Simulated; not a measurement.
PBE against PBE0 for TiH2. Each level is taken at its own relaxed geometries (where no basis is named, def2-TZVP; DFT functionals carry a dispersion term only where D3 is named).

The structure compared is the lowest at PBE0 among those that both levels reach and that pass the checks made (modes over 15 cm⁻¹, clear bonding, no singlet with degenerate open orbitals and, where defined, T1 under 0.022 for singlets or 0.03 for open shells and <S²> within 0.1 of the pure value). Its geometry at PBE0:

```xyz
3

Ti    -0.0109    -0.0277    -0.5654
H      1.5430     0.0366     0.2520
H     -1.5322    -0.0089     0.3134
```
Charge 0, spin multiplicity 3.

```csv
quantity,PBE,r2SCAN,B3LYP (VWN5),PBE0,PBE − PBE0
quintet above triplet (kcal/mol),51.8,51.7,55.7,55.3,-3.5
mean Ti–H bond of the triplet (Å),1.747,1.749,1.758,1.757,-0.010
highest mode of the triplet (cm⁻¹),1593,1609,1598,1598,-5
harmonic zero-point energy of the triplet (kcal/mol),5.38,5.42,5.38,5.37,+0.01
```

Energy differences are electronic, without zero-point terms. Open shells are unrestricted. Only some starts were tried; other isomers or loose complexes may lie lower. Multiplicity 1 is left out (<S²> = 1.001 at PBE0). Modes are matched by rank, not by symmetry. The multiplicity alone is fixed; the levels may sit in different spatial states. CCSD(T) was run as well, but none of its ends passes the checks.

PBE0 is itself an approximate functional, so these are differences between two approximations. Differences are taken before rounding.
Like structures have the same bonds, angles within 12° and torsions within 30°; open shells and d-metal species must also agree within 0.045 Å and 12 % in the top mode, and such a diatomic may not be both longer by over 0.015 Å and stiffer by over 3 % at one level, to screen out the grossest mismatches of electronic state.
Bonds are judged by distance (1.2 times the sum of covalent radii, 1.32 for bridging hydrogen, 1.5 where pieces are held stiffly; atoms across a flat four-ring of two O, N, S or halogen bridges, and doubly bridged s-block atoms, are not joined).
